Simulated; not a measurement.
`C[SiH](F)[SiH2]F` → `F[SiH2]C(F)[SiH3]`  (isomerisation)

Program: an electronic-structure code. Geometries: PBE0-D4/def2-TZVP. ΔE: electronic, gas phase. CCSD(T)/CBS is the MP2 limit (def2-TZVPP, def2-QZVPP) plus CCSD(T) − MP2 in def2-TZVPP, frozen cores. DFT in def2-TZVPP. One conformer a species, not always the lowest.

**Question.** Is it downhill or uphill in electronic energy at CCSD(T)/CBS, and by how much? (An estimate is asked.)

**Answer.** The calculation gave: Uphill: ΔE = +246.9 kJ/mol.

**Question.** What do these levels give: PBE-D4, ωB97X-V, HF/def2-QZVPP, MP2/def2-QZVPP, HF/CBS(def2), MP2/CBS(def2)? (An estimate is asked.)

**Answer.** Computed: PBE-D4 238.6, ωB97X-V 237.9, HF/def2-QZVPP 246.6, MP2/def2-QZVPP 253.3, HF/CBS(def2) 246.9, MP2/CBS(def2) 254.7 kJ/mol.

Largest T1 diagnostic among the species: 0.012.

From PBE to PBE0 (25 % exact exchange), in def2-TZVPP and without D4, ΔE moves by +5.5 kJ/mol.

Wall times of runs on species here (11 atoms): PBE-D4/def2-TZVPP single point (2 runs), 2.4 to 2.7 s each; CCSD(T)/def2-TZVPP single point (2 runs), 2.7 to 3.3 min each. They ran on 4 threads of Arm Neoverse V1. The hosts were shared with other jobs. The program was a development build.
